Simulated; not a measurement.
Valence configurations of Pu II (all share [Rn]). Method: scalar-relativistic Kohn-Sham, PBE, spin-polarised, spherical densities, finite nucleus; open shells are filled with parallel spins first (spin-orbit coupling, left out, can overturn this in heavy ions); Fermi nuclear charge, rms radius 5.8948 fm; computed with a radial shooting solver on a logarithmic mesh with Libxc functionals. Energies are relative to 5f6 7s1; eigenvalues in eV for spin up.

\begin{tabular}{lrrrrrr}
valence & E (eV) & moment (Bohr magnetons) & e(5f) & e(6d) & e(7p) & e(7s) \\ \hline
5f6 7s1 & 0.000 & 7 & -9.166 & - & - & -9.349 \\
5f6 6d0.5 7s0.5 & 1.020 & 7 & -8.602 & -6.962 & - & -9.032 \\
5f5.5 7s1 7p0.5 & 2.461 & 7 & -12.123 & - & -6.161 & -10.498 \\
5f6 7p1 & 4.019 & 7 & -10.570 & - & -6.138 & - \\
5f7 & 1.446 & 7 & -5.333 & - & - & - \\
5f6 6d1 & 2.068 & 7 & -8.065 & -6.608 & - & - \\
5f4 7s2 7p1 & 12.933 & 5 & -20.451 & - & -7.502 & -12.644 \\
5f6.5 7s0.5 & 0.410 & 7 & -7.115 & - & - & -8.632 \\
5f6 7s0.5 7p0.5 & 2.008 & 7 & -9.877 & - & -5.729 & -9.762 \\
5f5 6d1 7s1 & 2.897 & 7 & -12.451 & -8.544 & - & -10.124 \\
\end{tabular}

NIST lists [Rn] 5f6 7s1 as the ground configuration; this level of theory agrees among the configurations tried. The energies are those of spherical high-spin densities, not of single terms.

Cost: 10 timed runs behind this took 0.33 to 0.35 s of wall time each (median 0.34 s), on one thread (processor not recorded).
